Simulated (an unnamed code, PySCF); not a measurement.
C₅H₇N, SMILES Cn1cccc1. Atoms are numbered in the order given.

```xyz
13

C      2.0628     0.0244     0.0000
N      0.6252    -0.0329     0.0000
C     -0.1682    -0.0120     1.1147
C     -1.4866     0.0135     0.7102
C     -1.4866     0.0135    -0.7102
C     -0.1682    -0.0120    -1.1147
H      2.4568    -0.4868    -0.8892
H      2.4336     1.0629     0.0000
H      2.4568    -0.4868     0.8892
H      0.2706    -0.0203     2.1107
H     -2.3548     0.0195     1.3664
H     -2.3548     0.0195    -1.3664
H      0.2706    -0.0203    -2.1107
```

The structure is a stationary point at PBE0-D3(BJ)/def2-SVP.

Two levels are set side by side: PBE-D3(BJ)/def2-SVP (unnamed code) and PBE0-D3(BJ)/def2-SVP (unnamed code). Each level has its own optimised geometry; the coordinates shown are those of the second. Frequencies come from the Hessian of PySCF at each geometry. Differences are taken from unrounded values.

```tsv
quantity	PBE0-D3(BJ)
mean bond length (Å)	1.231
bond C1–N2 (Å)	1.439
bond N2–C3 (Å)	1.368
bond N2–C6 (Å)	1.368
bond C3–C4 (Å)	1.379
bond C4–C5 (Å)	1.420
bond C5–C6 (Å)	1.379
bond C1–H7 (Å)	1.099
bond C1–H8 (Å)	1.103
bond C1–H9 (Å)	1.099
bond C3–H10 (Å)	1.088
bond C4–H11 (Å)	1.088
bond C5–H12 (Å)	1.088
bond C6–H13 (Å)	1.088
highest harmonic wavenumber (cm⁻¹)	3288
mean harmonic wavenumber (cm⁻¹)	1477
zero-point energy (kcal/mol)	69.67
```

Question: What does PBE-D3(BJ) give, and how far is it from PBE0-D3(BJ)? (An estimate is asked for; the answer gives what the named calculation found.)

Answer: 
```tsv
quantity	PBE-D3(BJ)	PBE-D3(BJ) minus PBE0-D3(BJ)
mean bond length (Å)	1.241	0.009
bond C1–N2 (Å)	1.448	0.009
bond N2–C3 (Å)	1.380	0.012
bond N2–C6 (Å)	1.380	0.012
bond C3–C4 (Å)	1.391	0.012
bond C4–C5 (Å)	1.428	0.008
bond C5–C6 (Å)	1.391	0.012
bond C1–H7 (Å)	1.107	0.008
bond C1–H8 (Å)	1.112	0.009
bond C1–H9 (Å)	1.107	0.008
bond C3–H10 (Å)	1.096	0.008
bond C4–H11 (Å)	1.096	0.008
bond C5–H12 (Å)	1.096	0.008
bond C6–H13 (Å)	1.096	0.008
highest harmonic wavenumber (cm⁻¹)	3199	-89
mean harmonic wavenumber (cm⁻¹)	1427	-50
zero-point energy (kcal/mol)	67.30	-2.37
```

Exact exchange shortens and stiffens bonds; PBE has none. Differences between two approximate levels are no errors against the true value.
